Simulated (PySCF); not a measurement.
The aim was a calculation of BrHg, charge +1, singlet, geometry from GFN2-xTB (such geometries of metal compounds can be far from the true shape) (core potentials on Hg) with PySCF with PBE0/def2-SVP, IEF-PCM(water).

PySCF was given this input:
```python
from pyscf import gto, scf, dft, solvent

mol = gto.M(
    atom='''
Hg   -0.00000000   -0.00000000   -0.70930791
Br    0.00000000    0.00000000    1.62127522
''',
    basis='def2-svp',
    ecp={'Hg': 'def2-svp'},
    charge=1,
    verbose=4,
)

mf = dft.RKS(mol)
mf.xc = 'pbe0'
mf.PCM()
mf.kernel()
```

Output, abridged:

```
PySCF version 2.14.0

[INPUT] verbose = 4
[INPUT] num. atoms = 2
[INPUT] num. electrons = 54
[INPUT] charge = 1
[INPUT] spin (= nelec alpha-beta = 2S) = 0
[INPUT] symmetry False subgroup None
[INPUT] Mole.unit = angstrom
[INPUT] Symbol           X                Y                Z      unit          X                Y                Z       unit  Magmom
[INPUT]  1 Hg     0.000000000000   0.000000000000  -0.709307910000 AA    0.000000000000   0.000000000000  -1.340397687888 Bohr   0.0
[INPUT]  2 Br     0.000000000000   0.000000000000   1.621275220000 AA    0.000000000000   0.000000000000   3.063766138344 Bohr   0.0

nuclear repulsion = 158.940499858505
number of shells = 24
number of NR pGTOs = 131
number of NR cGTOs = 64
basis = def2-svp
ecp = {'Hg': 'def2-svp'}

******** <class 'pyscf.dft.rks.RKS'> ********
method = RKS
initial guess = minao
damping factor = 0
level_shift factor = 0
DIIS = <class 'pyscf.scf.diis.CDIIS'>
diis_start_cycle = 1
diis_space = 8
diis_damp = 0
SCF conv_tol = 1e-09
SCF conv_tol_grad = None
SCF max_cycles = 50
direct_scf = True
direct_scf_tol = 1e-13
XC library pyscf.dft.libxc version 7.1.2
    S. Lehtola, C. Steigemann, M. J. T. Oliveira, and M. A. L. Marques,  SoftwareX 7, 1–5 (2018)
XC functionals = pbe0
    C. Adamo and V. Barone,  J. Chem. Phys. 110, 6158 (1999)
    M. Ernzerhof and G. E. Scuseria,  J. Chem. Phys. 110, 5029 (1999)
radial grids:
    Treutler-Ahlrichs [JCP 102, 346 (1995); DOI:10.1063/1.469408] (M4) radial grids

becke partition: Becke, JCP 88, 2547 (1988); DOI:10.1063/1.454033
pruning grids: <function nwchem_prune>
grids dens level: 3
symmetrized grids: False
atomic radii adjust function: <function treutler_atomic_radii_adjust>
small_rho_cutoff = 0
Set gradient conv threshold to 3.16228e-05
Initial guess from minao.
tot grids = 44168
init E= -2714.41379218459

WARN: HOMO -0.677428376915446 == LUMO -0.677428376915411

cycle= 1 E= -2725.45635702391  delta_E=  -11  |g|= 1.87  |ddm|= 15.8

WARN: HOMO -0.152865629791778 == LUMO -0.152353076653852

cycle= 2 E= -2717.71183324106  delta_E= 7.74  |g|= 6.58  |ddm|=  8.1
  HOMO = -0.531426135150246  LUMO = -0.391668593909259  gap/eV = 3.80300
cycle= 3 E= -2726.37600781719  delta_E= -8.66  |g|= 1.04  |ddm|= 5.33
  HOMO = -0.486577619222005  LUMO = -0.406583078649774  gap/eV = 2.17676
cycle= 4 E= -2726.69531235205  delta_E= -0.319  |g|= 0.188  |ddm|= 1.66
  HOMO = -0.538855761661307  LUMO = -0.416751713916383  gap/eV = 3.32262
cycle= 5 E= -2726.6984799593  delta_E= -0.00317  |g|= 0.123  |ddm|= 0.319
  HOMO = -0.527626298800156  LUMO = -0.409758997116473  gap/eV = 3.20733
cycle= 6 E= -2726.70147499766  delta_E= -0.003  |g|= 0.0202  |ddm|= 0.216
  HOMO = -0.530315428602918  LUMO = -0.408797917897854  gap/eV = 3.30666
cycle= 7 E= -2726.70158084036  delta_E= -0.000106  |g|= 0.00583  |ddm|= 0.033
  HOMO = -0.530099834610107  LUMO = -0.408476169343348  gap/eV = 3.30955
cycle= 8 E= -2726.70158735954  delta_E= -6.52e-06  |g|= 0.000959  |ddm|= 0.00543
  HOMO = -0.530098661620224  LUMO = -0.408431533550782  gap/eV = 3.31073
cycle= 9 E= -2726.70158752397  delta_E= -1.64e-07  |g|= 0.000158  |ddm|= 0.00111
  HOMO = -0.530134554916465  LUMO = -0.408445734498784  gap/eV = 3.31132
cycle= 10 E= -2726.70158753199  delta_E= -8.02e-09  |g|= 2.25e-05  |ddm|= 0.000251
  HOMO = -0.530132362703749  LUMO = -0.408442725320413  gap/eV = 3.31134
cycle= 11 E= -2726.70158753214  delta_E= -1.57e-10  |g|= 4.61e-06  |ddm|= 3.82e-05
  HOMO = -0.53013090097801  LUMO = -0.408442661732295  gap/eV = 3.31131
Extra cycle  E= -2726.70158753214  delta_E= 1.82e-12  |g|= 6.64e-06  |ddm|= 2.77e-05
converged SCF energy = -2726.70158753214
```

**Question.** What went wrong, and how is it mended?

**Answer.** mf.PCM() returns a new object, which wasn't kept. The run ends without an error, but with the wrong result: -2726.70159 Eh against -2726.85300 Eh for the correct input (95.0 kcal/mol). Mend: mf = mf.PCM().
```diff
 mf.xc = 'pbe0'
-mf.PCM()
+mf = mf.PCM()
+mf.with_solvent.method = 'IEF-PCM'
+mf.with_solvent.eps = 78.3553
 mf.kernel()
```
